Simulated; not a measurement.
Molecule: CHO, charge 0, multiplicity 2. 
Geometry from a B3LYP-D3(BJ)/def2-TZVP optimisation:
SMILES: [CH][O]
```xyz
3

C     -0.0532    -0.0464    -0.5816
O     -0.0624     0.0024     0.5892
H      0.8184     0.2590    -1.2239
```
Charge 0, spin multiplicity 2.

Property: vertical ionisation energy (to the singlet state of charge +1; each state is the SCF solution reached for its spin; for the singlet the Hartree-Fock reference is unstable and T1 is 0.023), in eV. Frozen core in correlated methods unless marked; unrestricted references for open shells; no spin-orbit coupling. Non-relativistic. CBS(X,Y): correlation extrapolated as X^-3; Hartree-Fock from the larger set.

| level | program | vertical ionisation energy (eV) |
|---|---|---|
| SVWN5/def2-TZVPD | unnamed code | 9.47 |
| PBE0/def2-TZVPD | unnamed code | 9.67 |

Question: Predict the CCSD(T)/CBS(aug-cc-pVTZ,aug-cc-pVQZ) result.

Answer: 9.27 eV
